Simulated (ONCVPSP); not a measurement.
## germanium: ONCV pseudisation with LDA (Perdew-Zunger), fully relativistic reference atom.

```json
{
  "Element": "germanium",
  "Generator": "ONCVPSP 4.0.1",
  "Type": "optimised norm-conserving Vanderbilt (ONCV)",
  "Functional": "LDA (Perdew-Zunger)",
  "Relativity": "fully relativistic",
  "Frozen core": "[Ar] 3d10",
  "Valence charge": "4",
  "Reference configuration": "4s2 4p2",
  "Partial waves": "4s: rc 1.70 bohr, ncon 5, nbas 8, qcut 3 1/bohr, 2 projectors, debl 3 Ha; 4p: rc 2.05 bohr, ncon 4, nbas 8, qcut 4.5 1/bohr, 2 projectors, debl 2.4 Ha; d scattering state at 0.38 Ha: rc 1.70 bohr, ncon 5, nbas 9, qcut 6.7 1/bohr, 2 projectors, debl 3.4 Ha",
  "Local potential": "polynomial inside 1.25 bohr (lpopt 5, dvloc0 1 Ha)",
  "Core correction": "none"
}
```

Open shells are filled in proportion to 2j + 1.

All-electron outer shells of the reference configuration (LDA (Perdew-Zunger), scalar-relativistic, ld1.x):

```csv
shell,level (eV),outermost node (bohr),outermost maximum (bohr)
3p,-115.38,0.23,0.54
3d,-29.55,–,0.50
4s,-11.95,0.77,1.73
4p,-4.05,0.82,2.19
```

(1) Estimate the cutoffs (Ha) at which the residual kinetic energy of the hardest occupied pseudo-wave falls to 1 and 0.1 mHa per electron.

(2) Does the potential have ghost states?

(3) Which valence shell sets the plane-wave cutoff?

(4) Tests: 4s2 4p1; 4s2 4p0; 4s1 4p0; 4s2 4p1.5. Which has the largest error in its energy relative to the reference configuration, and how large is it?

Results:

(1) 30 Ha and 46 Ha. The cutoffs count occupied waves only; projector 2 of the d channel, the hardest unoccupied one, needs 128 Ha at the loose tolerance.

(2) Ghosts flagged at negative energy: d5/2 at -3.3 eV, d3/2 at -2.72 eV; GHOST(+) flagged for s at 125.6 eV. A true bound ghost makes a file unfit for plane-wave use.

(3) 4s: 30 Ha for 1 mHa per electron, against 6 Ha for 4p.

(4) 4s1 4p0, with +259 meV (all-electron minus pseudo) on +58.58 eV.

Run time: the ONCVPSP run behind this took 7.5 s (wall time) on one thread (processor not recorded).
